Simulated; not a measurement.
Input:

Input:
```yaml
crystal:
  periodic: [false, false, false]
  atoms:
    - {symbol: Ta, position_ang: [0.01877785, -0.03174698, -0.09650922]}
    - {symbol: O, position_ang: [-1.40465735, -1.07952295, 0.11257024]}
    - {symbol: O, position_ang: [-0.42963557, 1.61973301, -0.58564700]}
    - {symbol: F, position_ang: [1.47817337, -0.22268347, 1.20330967]}
basis:
  gaussian:
    orbitals: def2-TZVPD
hamiltonian:
  xc: {name: HSE06}
total_charge: -1
magnetization: {spin_polarized: true, initial_magnetization: 1}
output: {forces: true}
```

### Question
Which total energy does the run end on?

### Answer
-307.37683 Eh (HSE06/def2-TZVPD). The basis has 163 functions.

The spin state was set by rule; other spins were not relaxed.
